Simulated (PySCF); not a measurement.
Broadened absorption spectrum of C2H10BOP

Compound: C2H10BOP.
SMILES: `CCO[BH2-][PH3+]`

Level of theory: TDDFT B3LYP/def2-SVPD, vertical, gas phase, core orbitals frozen in the response (PySCF 2.14.0, density-fitted response routines). Isolated species at its PBE0-D3(BJ)/def2-SVP geometry (one conformer only). Torsions of this conformer, `[CH3:1][CH2:2][O:3][BH2-:4][PH3+:5]`: C1–C2–O3–B4 178°, C2–O3–B4–P5 -176°.

Computed states:

```
state  E (eV)       f
   S1    5.31  0.0010
   S2    5.38  0.0014
   S3    5.76   0.027
   S4    6.04   0.019
   S5    6.59  0.0007
   S6    6.63   0.020
```

Each state is given a Gaussian of 0.3 eV full width at half maximum, with ε(max) = 2.175×10⁸ f / Δν̃ (Δν̃ the width in cm⁻¹). The cross-section is σ = 3.8235×10⁻²¹ ε cm², given in Mb (10⁻¹⁸ cm²). The width is an assumption, not a result. The curve ends short of the highest state used, and states not computed would add to its high-energy end.

(1) What does the envelope look like, and where are its maxima?

(2) Coming from long wavelengths, where does ε first pass 100 L mol⁻¹ cm⁻¹?

(3) On this curve, what absorbance would a 10⁻⁴ mol/L sample give at 248 nm over a 1 cm path?

Answers

(1) 
(λ (nm), σ (Mb)): (205.5, 7.68), (206.9, 8.10), (208.3, 8.39), (209.8, 8.79), (211.2, 9.31), (212.6, 9.83), (214.0, 10.09), (215.4, 9.87), (216.9, 8.98), (218.3, 7.66), (219.7, 6.09), (221.1, 4.55), (222.5, 3.22), (223.9, 2.22), (225.4, 1.52), (226.8, 1.15), (228.2, 0.97), (229.6, 0.89), (231.0, 0.86), (232.4, 0.82), (233.9, 0.75), (235.3, 0.66), (236.7, 0.55), (238.1, 0.44), (239.5, 0.34), (241.0, 0.24), (242.4, 0.16), (243.8, 0.11), (245.2, 0.07), (246.6, 0.04), (248.0, 0.02), (249.5, 0.01), (250.9, 0.01), (252.3, 0.00), (253.7, 0.00), (255.1, 0.00)

Maxima: 214 nm (5.79 eV), ε about 2600, made up of S3 (90%) (ε in L mol⁻¹ cm⁻¹; maxima over ε = 5, shares over 10%).

(2) At about 239 nm (5.19 eV), 0.12 eV below S1.

(3) 248 nm is 4.999 eV, where ε is about 6.2 L mol⁻¹ cm⁻¹, so A = ε c l ≈ 0.00062 (Beer–Lambert, with the gas-phase spectrum and the assumed width).

The run took 27 s on one thread, Intel Xeon Platinum 8259CL at 2.50 GHz (x86_64), shared host with 96 logical CPUs at a one-minute load of 55, and the process peaked at 0.76 GiB of memory.
